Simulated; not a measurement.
Coupled-cluster run, CH$_{4}$Cl$_{2}$MoO$_{3}$, SMILES `C[O][Mo](=[O])([OH])([Cl])[Cl]`.

```yaml
crystal:
  periodic: [false, false, false]
  atoms:
    - {symbol: C, position_ang: [0.273648, -1.831853, 0.617122]}
    - {symbol: O, position_ang: [-0.553796, -0.941058, -0.064938]}
    - {symbol: Mo, position_ang: [-0.545454, 0.841244, -0.515867]}
    - {symbol: O, position_ang: [-1.969233, 0.950015, -1.339725]}
    - {symbol: O, position_ang: [0.034702, 2.606832, -0.652149]}
    - {symbol: Cl, position_ang: [-0.761232, 1.233707, 1.756794]}
    - {symbol: Cl, position_ang: [1.265796, 0.300833, -1.858361]}
    - {symbol: H, position_ang: [1.250372, -1.875296, 0.122327]}
    - {symbol: H, position_ang: [-0.189910, -2.819624, 0.609728]}
    - {symbol: H, position_ang: [0.405858, -1.490383, 1.649894]}
    - {symbol: H, position_ang: [0.854649, 2.968484, -0.304326]}
basis:
  gaussian: {orbitals: def2-SVP}
correlation: {method: ccsd_t}
```

```sh
$ dft run in.yaml --threads 2 --pin off --events-out ev --progress --plain --max-ram 32768MiB --backend cuda --devices 0, --max-vram 18GiB
```

The program prints (abridged):

```
Functional definition: HF
1393 factors; integrals over basis functions are off by at most 1.4e-3 eV
mean field evaluation 1: about -34025.3470 eV, gradient 7.7e1 eV
mean field evaluation 2: about -34025.6239 eV, gradient 7.7e1 eV
mean field evaluation 4: about -34037.6475 eV, gradient 1.2e1 eV
mean field evaluation 8: about -34037.9871 eV, gradient 6.6e-1 eV
mean field evaluation 16: about -34037.9901 eV, gradient 2.7e-6 eV
mean field -34037.99008389 eV, -1250.8730638045 hartree, gradient 2.7e-6 eV, S^2 0.000000; 0 other end points of the search recorded, 0 dependent functions left out
14 core orbitals not correlated: weight in the atoms' cores, before any rotation towards them, 1.000 or more for the frozen orbitals, at most 0.000 for the correlated occupied ones
reference -34037.99008389 eV, -1250.8730638045 hartree; 27, 27 occupied and 102, 102 virtual orbitals, 1393 factors
second order -39.55452346 eV of doubles, -0.00000000 eV of singles
cycle   1  -35.68213640 eV  change     3.9e0 eV  update   3.6e-1
cycle   2  -37.92716525 eV  change    -2.2e0 eV  update   2.7e-1
cycle   3  -38.36011998 eV  change   -4.3e-1 eV  update   5.1e-2
cycle   4  -38.40436611 eV  change   -4.4e-2 eV  update   2.6e-2
cycle   5  -38.37467386 eV  change    3.0e-2 eV  update   1.0e-2
cycle   6  -38.37835482 eV  change   -3.7e-3 eV  update   5.1e-3
cycle   7  -38.37604314 eV  change    2.3e-3 eV  update   2.8e-3
cycle   8  -38.37449761 eV  change    1.5e-3 eV  update   1.8e-3
cycle   9  -38.37482845 eV  change   -3.3e-4 eV  update   6.5e-4
cycle  10  -38.37606858 eV  change   -1.2e-3 eV  update   3.8e-4
cycle  11  -38.37575970 eV  change    3.1e-4 eV  update   1.4e-4
cycle  12  -38.37546726 eV  change    2.9e-4 eV  update   7.8e-5
cycle  13  -38.37565325 eV  change   -1.9e-4 eV  update   3.0e-5
cycle  14  -38.37558529 eV  change    6.8e-5 eV  update   1.8e-5
cycle  15  -38.37557472 eV  change    1.1e-5 eV  update   8.5e-6
perturbative correction -1.87318105 eV, -0.0688381339 hartree
Total energy: -34078.23883966 eV, -1252.3521782976 hartree
```

Run time 21 s (2 threads of an AMD EPYC 7R13 on a shared host and a share of an NVIDIA H100 80 GB); peak host memory 0.85 GiB.

The correlation energy is -40.249 eV, 4.7 % of it from (T); the T1 diagnostic reads 0.0234.
